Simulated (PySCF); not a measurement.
Species: C₄H₈F₂OSi.
Structure used (GFN2-xTB), in Å, numbered top down from 1:
```xyz
16
C4H8F2OSi angstrom
F     -0.8026    0.8619    1.8600
C     -1.1619    0.7187    0.5394
F     -2.3345    1.4189    0.4359
C     -1.3933   -0.7555    0.2160
O     -0.4018   -1.2456   -0.6503
C      0.9052   -1.2531   -0.0931
C      1.6032    0.0989   -0.2892
Si     0.2468    1.3998   -0.6016
H     -1.4366   -1.3449    1.1430
H     -2.3388   -0.8596   -0.3204
H      1.4377   -2.0531   -0.6130
H      0.8472   -1.5094    0.9712
H      2.2827    0.0533   -1.1379
H      2.2050    0.3442    0.5848
H     -0.2734    1.4138   -1.9653
H      0.6076    2.7205   -0.0909
```

Computed, not measured: TDDFT B3LYP/def2-SVPD, vertical, gas phase, core orbitals frozen in the response (PySCF 2.14.0, density-fitted response routines).

Ground-to-excited transition dipoles (e·a0, same axes as the geometry; the sign carries no meaning), for the states with f of 0.002 or more among the lowest 7:

```
state  E (hartree)      μx      μy      μz
   S1       0.2492  -0.020   0.120  -0.165
   S2       0.2566  -0.164   0.122  -0.035
   S3       0.2722   0.208   0.175  -0.173
   S4       0.2801  -0.014   0.304  -0.137
   S5       0.2819   0.376   0.124  -0.117
   S6       0.2859   0.033  -0.151  -0.020
   S7       0.2883  -0.064  -0.418   0.356
```

Question: What oscillator strength does each state have?

Answer: f = (2/3) ΔE |μ|² with ΔE in hartree (27.2114 eV).

```tsv
state	|μ|² (au)	|μ| (D)	f
S1	0.042	0.52	0.007
S2	0.043	0.53	0.007
S3	0.104	0.82	0.019
S4	0.111	0.85	0.021
S5	0.170	1.05	0.032
S6	0.024	0.40	0.005
S7	0.306	1.41	0.059
```

Question: What angle do the transition dipoles of S3 and S7 make?

Answer: |cos θ| = |μa·μb| / (|μa| |μb|) = 0.83, so θ ≈ 34° (taken between 0 and 90°, since the signs are arbitrary).

Question: What peak molar absorption coefficient would the strongest computed level give as a lone Gaussian band 0.4 eV wide at half height?

Answer: ε(max) = 2.175×10⁸ f / FWHM, with the width in cm⁻¹. S7: 2.175×10⁸ × 0.0587 / 3226 ≈ 4000 L mol⁻¹ cm⁻¹.

Hardware: one thread of an x86-64 server, on a shared host. Cost: 34 s wall.

One conformer stands for the species.

Without π bonds the low states may be Rydberg-like; a valence basis with one diffuse set may place them up to an eV too high.
